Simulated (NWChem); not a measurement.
```csv
,SMILES,formula,geometry optimised at
A,N#CO[SiH](F)F,CHF2NOSi,PBE-D3(BJ)/def2-SVP
B,[SH][Cd][OH],CdH2SO,PBE0/def2-SVP
C,[PH3]->[AuH],AuPH4,PBE0/def2-SVP
D,C=C(C)Cl,C3H5Cl,PBE0/def2-SVP
```

Task: Rank by lowest singlet excitation energy, lowest first, as NWChem gives it at PBE/def2-SVPD, TDA; def2 core potentials past Kr. Flexible species stand in one conformer each, which need not be the lowest.

Result: B (4.01 eV), C (4.82 eV), D (6.15 eV), A (6.63 eV)
